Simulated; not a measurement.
Reactions of C2H6GeS, SMILES `C[CH]1[S][GeH2]1`.

Calculated with an electronic-structure code (gas phase, PBE0-D4/def2-TZVP geometries, no zero-point term in ΔE). CCSD(T)/CBS adds triple-zeta CCSD(T) − MP2 to the extrapolated MP2 energy (def2 sets, frozen cores). This one scheme is used for every species, atoms too. Functionals use def2-TZVPP. Open shells (•) are unrestricted, without spin–orbit coupling. Spin–orbit coupling would lower the free atoms: a little for C, S; clearly for Ge. def2 core potentials past Kr. Bonds to Ge, Sn are less sure, by a few kJ/mol each and by 10 to 20 or more in all where they break to atoms, as the def2 sets lack core-valence functions. Scalar relativity is left out up to krypton. One conformer a species, not always the lowest.

```json
{"reaction": "`C[CH]1[S][GeH2]1` → `C=[C](S)[GeH3]`", "r2SCAN-D4 (kJ/mol)": "69", "CCSD(T)/CBS(def2) (kJ/mol)": "67"}
{"reaction": "`C[CH]1[S][GeH2]1` → `C[C](=S)[GeH3]`", "r2SCAN-D4 (kJ/mol)": "65", "CCSD(T)/CBS(def2) (kJ/mol)": "62"}
{"reaction": "`C[CH]1[S][GeH2]1` + H₂ → `[CH2]1[S][GeH2]1` + CH₄", "r2SCAN-D4 (kJ/mol)": "-63", "CCSD(T)/CBS(def2) (kJ/mol)": "-60"}
{"reaction": "`C[CH]1[S][GeH2]1` → 2 C• + Ge• + 6 H• + S•", "r2SCAN-D4 (kJ/mol)": "3446", "CCSD(T)/CBS(def2) (kJ/mol)": "3438"}
{"reaction": "`C[CH]1[S][GeH2]1` + `CC(=N)[SiH3]` → `C/N=C(\\C)[SiH3]` + `[CH2]1[S][GeH2]1`", "r2SCAN-D4 (kJ/mol)": "33", "CCSD(T)/CBS(def2) (kJ/mol)": "36"}
{"reaction": "`C[CH]1[S][GeH2]1` + H–F → `F[CH]1[S][GeH2]1` + CH₄", "r2SCAN-D4 (kJ/mol)": "37", "CCSD(T)/CBS(def2) (kJ/mol)": "61"}
{"reaction": "`C[CH]1[S][GeH2]1` + `[OH][SnH2][SH]` → `C[O][SnH2][SH]` + `[CH2]1[S][GeH2]1`", "r2SCAN-D4 (kJ/mol)": "69", "CCSD(T)/CBS(def2) (kJ/mol)": "72"}
{"reaction": "`C[CH]1[S][GeH2]1` → `[CH2]1[S][GeH2]1` + `[CH2]` (triplet)", "r2SCAN-D4 (kJ/mol)": "419", "CCSD(T)/CBS(def2) (kJ/mol)": "443"}
```

Largest T1 diagnostic: 0.014, for `C[C](=S)[GeH3]`.

Wall times of runs on species here (2 to 14 atoms): PBE0-D4/def2-TZVPP single point (13 runs), 0.05 to 4.6 s each on 2 to 4 threads; r2SCAN-D4/def2-TZVPP single point (13 runs), 0.2 to 7 s each on 2 to 4 threads; PBE0-D4/def2-TZVP vibrational analysis (8 runs), 0.15 s to 3.3 min each on 2 threads; CCSD(T)/def2-TZVPP single point (13 runs), 0.1 s to 7.9 min each on 2 to 4 threads, plus one NVIDIA H100 GPU for one of the runs. They ran on various AMD EPYC and Arm Neoverse processors (where recorded). Some hosts and some GPUs were shared, so the times are rough. The program was a development build.
